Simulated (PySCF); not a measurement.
An unknown is described by computed data only.

Formula: C6H4F2.

* 1H NMR: chemical shifts (computed TMS as zero) by class: 7.34 (4 H) ppm [GIAO PBE0/pcSseg-1]
* Dipole: 0.00 D [PBE0/pcSseg-1]
* Rotational structure: rotational constants A, B, C: 5.690, 1.434, 1.146 GHz [GFN2-xTB]
* NMR, other nuclei: isotropic shieldings of nuclei other than C and H, by class: 293 (2 F) ppm [GIAO PBE0/pcSseg-1]
* 13C NMR: chemical shifts (computed TMS as zero) by class: 168.3 (2 C), 122.6 (4 C) ppm [GIAO PBE0/pcSseg-1]

Gas-phase values; electronic properties from PySCF, density fitting. Levels stand in brackets. Isolated species at its GFN2-xTB geometry, gas phase. NMR classes are plain means over equivalent atoms (diastereotopic ones count apart unless rotation or inversion swaps them), as if these changed places fast.

Question: Give a SMILES that accounts for the data.

Answer: Numbering: `[F:1][c:2]1[cH:3][cH:4][c:5]([F:6])[cH:7][cH:8]1`. Its formula, C6H4F2, gives 4 degrees of unsaturation: 1 ring and 3 π bonds in the structure found (Kekulé form). 6 carbons fall into 2 classes; from least to most shielded: aromatic C–F carbon [C2/C5] (168.3 ppm, 2 C), aromatic CH carbon [C3/C4/C7/C8] (122.6 ppm, 4 C). All hydrogens form one class (7.34 ppm): aromatic hydrogen. The other shieldings belong to: 293 ppm, aryl fluorine [F1/F6]. The vanishing dipole is forced by symmetry. The optimised geometry has point group D2h and is an asymmetric top. Structure: `c1(F)ccc(F)cc1`. Computed isomers that give other values at the same levels: `Fc1ccccc1F` (13C chemical shifts (computed TMS as zero) by class: 160.7 (2 C), 129.7 (2 C), 124.5 (2 C) ppm). The assignments are read from this structure; whether some other isomer fits the data as well wasn't checked.

Time and hardware: of two timed runs behind this (PBE0/pcSseg-1 NMR shielding; inputs of 12 atoms), the shorter took 16 s of wall time and the longer 17 s, on one thread of Intel Xeon at 2.3 GHz (where recorded). Some hosts were shared with other jobs.
